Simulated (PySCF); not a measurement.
**Computed structure and properties of Nd(Cp)(SH)2**

System: Nd(Cp)(SH)2 (singlet in the valence; each metal's 4f electrons, 3 of them, lie in its core potential, out of spins and levels); start: template (C1). Method: PySCF 2.14.0, RKS PBE0, Nd lcecp-1-SVP with ECP49, C def2-SVP, H def2-SVP, S def2-SVP; non-relativistic Hamiltonian with scalar-relativistic core potentials where named; density fitting; no spin-orbit coupling.

Input of the relaxation:

```python
mol = gto.M(atom='''
Nd    -0.00000     0.00000    -0.11208
C      0.60500     1.04790     2.23712
C     -0.80960     0.89920     2.23712
C     -1.10540    -0.49220     2.23712
C      0.12650    -1.20340     2.23712
C      1.18360    -0.25160     2.23712
H      1.15000     1.99190     2.28712
H     -1.53900     1.70920     2.28712
H     -2.10120    -0.93550     2.28712
H      0.24040    -2.28740     2.28712
H      2.24970    -0.47820     2.28712
S      2.07040     0.00000    -1.96188
H      2.31640    -1.30000    -2.18178
S     -2.07040     0.00000    -1.96188
H     -2.31640     1.30000    -2.18178''',
    basis={'Nd': 'lcecp-1-SVP', 'C': 'def2-SVP', 'H': 'def2-SVP', 'S': 'def2-SVP'},
    ecp={'Nd': 'lcecp-1-SVP'},
    charge=0, spin=0)
mf = dft.RKS(mol, xc='PBE0')
mf.grids.atom_grid = (50, 194)  # f atoms: unpruned, at least (60, 302)
mf = mf.density_fit()  # fitting sets: Nd AutoAux, C def2-universal-JKFIT, H def2-universal-JKFIT, S def2-universal-JKFIT
mf.conv_tol = 1e-08; mf.max_cycle = 55
mf.kernel(dm0)  # dm0: converged density of the start geometry
# quasi-Newton relaxation in Cartesian coordinates to a largest gradient under 0.00045 Eh/bohr, steps kept in the point group
```

Run from Python with OMP_NUM_THREADS=4; the lines above give its settings. Where DIIS fails, smearing, a level shift and second-order steps follow.
It took 5 min on 4 threads of Arm Neoverse V1, with other jobs on the host, from the converged density of the start.

Course of the relaxation:

```csv
step,energy above end (eV),largest force component within the symmetry (eV/Å)
0,0.6511,2.812
1,0.5245,2.060
2,0.3769,0.458
3,0.3354,0.330
4,0.2972,0.393
5,0.2754,0.437
6,0.2651,0.295
7,0.2513,0.334
24,0.0022,0.076
25,0.0012,0.030
26,0.0005,0.077
27,0.0002,0.040
28,0.0001,0.025
29,0.0000,0.022
```
(The steps between are left out.)

Relaxed geometry (C1, nearly Cs):

```xyz
15

Nd   -0.0786   -0.0230   -0.1777
C     0.8363    0.8781    2.2317
C    -0.5735    1.0494    2.2609
C    -1.1730   -0.2337    2.2937
C    -0.1353   -1.1973    2.2575
C     1.1068   -0.5085    2.2293
H     1.5815    1.6743    2.2223
H    -1.1041    2.0025    2.3032
H    -2.2426   -0.4419    2.3401
H    -0.2682   -2.2802    2.2954
H     2.0967   -0.9662    2.2171
S     2.2758    0.4162   -1.3451
H     1.7478    0.3758   -2.5932
S    -2.3371   -0.4538   -1.5559
H    -1.7325   -0.2917   -2.7576
```

```csv
contact,Å
Nd1–C5 (Cp),2.704
Nd1–S12 (SH),2.664
Nd1–S14 (SH),2.681
```

On the finer grid (75, 302):

The HOMO is -6.87 eV and the LUMO is -2.06 eV. The dipole about the centre of mass is 1.29 D and the set of Mulliken populations of Nd1 outside the core potential is s 2.28, p 6.31, d 1.50, f 0.05. The D3(BJ) dispersion energy (not in the energies) is -0.434 eV.

```
atom  Mulliken (e)  Löwdin (e)  spin (e)
 Nd1          0.86        0.07      0.00
  C2         -0.09       -0.05      0.00
  C3         -0.14       -0.07      0.00
  C4         -0.08       -0.05      0.00
  C5         -0.14       -0.07      0.00
  C6         -0.09       -0.05      0.00
  H7          0.06        0.06      0.00
  H8          0.06        0.05      0.00
  H9          0.06        0.06      0.00
 H10          0.06        0.05      0.00
 H11          0.06        0.06      0.00
 S12         -0.41       -0.03      0.00
 H13          0.10        0.01      0.00
 S14         -0.42       -0.05      0.00
 H15          0.10        0.01      0.00
```

The 4f levels lie in the core potential and are missing. Their spin isn't counted.

No frequency check is given here.

Taking off one Cp (charge -1, singlet; the rest: singlet) in vacuum, both parts rigid, costs 9.06 eV; the small basis without counterpoise inflates it. Most of it is the attraction of opposite charges; other ways to part are cheaper, and one spin state was tried for the rest.

Rigid scan of Cp along the line from its metal, all other atoms held (where the atom bridges, its other bond changes as well):

(distance to the ring centre (Å), energy (eV)): (2.14, 0.766), (2.24, 0.303), (2.34, 0.068), (2.44, 0.000), (2.54, 0.054), (2.64, 0.194), (2.84, 0.629), (3.14, 1.436), (3.54, 2.486), (4.04, 3.550)

Taking off one SH (charge -1, singlet; the rest: singlet) in vacuum, both parts rigid, costs 8.24 eV; the small basis without counterpoise inflates it. Most of it is the attraction of opposite charges; other ways to part are cheaper, and one spin state was tried for the rest.

Rigid scan of SH along the line from its metal, all other atoms held (where the atom bridges, its other bond changes as well):

distance to S12 (Å), energy (eV) and a bar:
```
     2.36      0.565 ######
     2.46      0.223 ###
     2.56      0.050 #
     2.66      0.000 
     2.76      0.038 
     2.86      0.138 ##
     3.06      0.451 #####
     3.36      1.038 ############
     3.76      1.824 #####################
     4.26      2.663 ##############################
```

One start shape was tried, so this needn't be the lowest isomer.

An lcecp potential fixes the number of 4f electrons, so in runs with it no electron can move into or out of that shell.
